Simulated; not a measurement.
Coherent X-ray form factor from a spherical all-electron density. All-electron calculation, Dirac Kohn-Sham, exchange-only PBE, spin-unpolarised, spherical densities, finite nucleus; Fermi nuclear charge, rms radius of each element as measured or else 0.836 A^(1/3) + 0.57 fm. Program: a radial shooting solver on a logarithmic mesh with Libxc functionals.

| sin(theta)/lambda (1/angstrom) | f0 (electrons) |
|---|---|
| 0.05 | 43.952 |
| 0.1 | 43.808 |
| 0.15 | 43.569 |
| 0.2 | 43.239 |
| 0.25 | 42.820 |
| 0.3 | 42.317 |
| 0.4 | 41.080 |
| 0.5 | 39.576 |
| 0.6 | 37.862 |
| 0.8 | 34.046 |
| 1 | 30.100 |
| 1.25 | 25.552 |
| 1.5 | 21.810 |
| 2 | 16.854 |

The species is in the configuration that NIST lists as its ground one. Which atom or ion scatters so?

Answer. The francium ion Fr43+, [Kr] 4d8. Extrapolating in s^2 from the first two rows gives f0(0) = 44.0, near the electron count 44; among species with that count, the fall with angle is slower the higher Z, and the table is that of Z = 87; from so few rows the species is fixed only to a neighbour or two.

The run behind this took 0.11 s (wall time) on one thread (processor not recorded).
